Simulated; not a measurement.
Reactions of CH7NSSi, SMILES `NC[SiH2]S`.

Calculated with an electronic-structure code (gas phase, PBE0-D4/def2-TZVP geometries, no zero-point term in ΔE). CCSD(T)/CBS adds triple-zeta CCSD(T) − MP2 to the extrapolated MP2 energy (def2 sets, frozen cores). This one scheme is used for every species. DFT in def2-TZVPP. B3LYP here is the variant with VWN-RPA as its local correlation; programs differ in this. Open shells (•) are unrestricted, without spin–orbit coupling. One conformer a species, not always the lowest.

```csv
reaction,CCSD(T)/CBS(def2) (eV)
`NC[SiH2]S` + H₂O → `OC[SiH2]S` + NH₃,0.20
`NC[SiH2]S` → `NC([SiH3])S`,?
`NC[SiH2]S` → `[CH2]N`• + `[SiH2]S`•,3.46
`NC[SiH2]S` + `C#CNC` → `C#CN(C)CN` + `[SiH3]S`,0.24
`NC[SiH2]S` + CH₃OH → `CO[SiH2]CN` + H₂S,-0.35
```

(1) Fill in the missing values. (An estimate is asked.)

Largest T1 diagnostic: 0.016, for `[SiH2]S`•.

## Answers

(1) The calculation gave: `NC[SiH2]S` → `NC([SiH3])S`: +1.04 eV.

Wall times of runs on species here: PBE0-D4/def2-TZVP vibrational analysis (9 runs), 0.8 to 94 s each. They ran on 2 to 4 threads of AMD EPYC 7R13 (where recorded). Some shared hosts; development build.
